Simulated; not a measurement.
A set of 12 reactions (ligand exchange), with CCSD(T)/CBS values in kJ/mol:

```csv
reaction,ΔE
`[OH][Al]([F])[Br]` + H₂S → `[OH][Al]([F])[SH]` + HBr,47.9
`O[BH][SbH2]` + H₂Te → `OB[TeH]` + `[SbH3]`,-46.8
`[GeH3][SiH2][GeH3]` + HCl → `Cl[SiH2][GeH3]` + GeH₄,-66.1
`[OH][Hf]([F])([F])[SH]` + H₂S → `[F][Hf]([F])([SH])[SH]` + H₂O,41.7
`CC(C)OB(N)N` + H–F → `CC(C)OB(N)F` + NH₃,-62.4
`[SiH3][GeH2][Cl]` + NH₃ → `[NH2][GeH2][Cl]` + SiH₄,0.9
`CO[SiH](C)N` + H–F → `CO[SiH](N)F` + CH₄,-162.0
`[O]=[Mo]([OH])([OH])([Cl])[Cl]` + H–F → `[O]=[Mo]([OH])([F])([Cl])[Cl]` + H₂O,1.3
`C#[C][Ga]([Cl])[Cl]` + `CNC` → `C[N](C)[Ga]([Cl])[Cl]` + `C#C`,-17.4
`C=C[Si@H](O)[Si@@H](O)Cl` + CH₃OH → `CO[Si@@H](O)[Si@@H](O)Cl` + `C=C`,-101.0
`C[SiH3]` + `C[SiH](O)S` → `C[SiH](S)O[SiH3]` + CH₄,-110.8
`O=[CH][GeH2][SeH]` + `OPO` → `OP(O)[SeH]` + `O=[CH][GeH3]`,34.6
```

Calculated with an electronic-structure code (gas phase, PBE0-D4/def2-TZVP geometries, no zero-point term in ΔE). CBS: MP2 limit from def2 TZ/QZ plus the TZ coupled-cluster correction, frozen cores. This one scheme is used for every species. Functionals use def2-TZVPP. B3LYP here is the variant with VWN-RPA as its local correlation; programs differ in this. def2 core potentials past Kr. For Br, Ga, Ge, Hf, Mo, Sb, Se, Te outer-core shells are correlated without core-valence functions, which leaves a few kJ/mol of doubt a bond. Scalar relativity is left out up to krypton. Each species was taken in one conformer, which may not be the lowest.

Give the mean, mean absolute and largest difference (level minus CCSD(T)/CBS, kJ/mol) for: PBE-D4, PBE0-D4, ωB97X-V, B2PLYP, PBE, r2SCAN, B3LYP, HF/def2-TZVPP, MP2/def2-TZVPP, SCS-MP2/def2-TZVPP, CCSD(T)/def2-TZVPP, MP2/def2-QZVPP, HF/CBS(def2), CCSD/CBS(def2). (Best estimate.)

The calculation gave: 
| level | mean | mean absolute | largest |
| --- | --- | --- | --- |
| PBE-D4 | 1.7 | 7.8 | 14.3 |
| PBE0-D4 | 1.8 | 5.4 | 9.2 |
| ωB97X-V | -1.1 | 4.3 | -11.9 |
| B2PLYP | -2.7 | 5.1 | -11.2 |
| PBE | 1.4 | 8.0 | 19.1 |
| r2SCAN | -3.1 | 5.5 | -13.6 |
| B3LYP | -3.0 | 7.1 | -14.4 |
| HF/def2-TZVPP | -6.4 | 16.7 | -28.8 |
| MP2/def2-TZVPP | -0.3 | 2.8 | -9.0 |
| SCS-MP2/def2-TZVPP | -1.5 | 5.0 | -12.3 |
| CCSD(T)/def2-TZVPP | 0.3 | 2.4 | 5.1 |
| MP2/def2-QZVPP | -0.8 | 2.7 | -6.1 |
| HF/CBS(def2) | -7.4 | 17.2 | -30.9 |
| CCSD/CBS(def2) | -0.3 | 2.3 | 4.0 |

The largest T1 diagnostic in the set is 0.024, for `[O]=[Mo]([OH])([OH])([Cl])[Cl]` (customary mark 0.02).

CCSD(T)/CBS is a level of theory with its own doubt, and the functionals carry their triple-zeta basis error, so these figures describe this set and don't rank the functionals.

Wall times of runs on species here (2 to 18 atoms): PBE-D4/def2-TZVPP single point (42 runs), 0.2 to 12 s each on 2 to 4 threads, plus one NVIDIA H100 GPU for 5 of the runs; wB97X-V/def2-TZVPP single point (42 runs), 0.4 to 19 s each on 2 to 4 threads, plus one NVIDIA H100 GPU for 5 of the runs; MP2/def2-QZVPP single point (26 runs), 3.8 to 42 s each on 2 to 4 threads, plus one NVIDIA H100 GPU for 6 of the runs; PBE0-D4/def2-TZVP vibrational analysis (35 runs), 0.8 s to 3.4 min each on 2 to 4 threads, plus one NVIDIA H100 GPU for one of the runs. They ran on various AMD EPYC, Arm Neoverse and Intel Xeon processors (where recorded). Some hosts and some GPUs were shared, and the program was a development build.
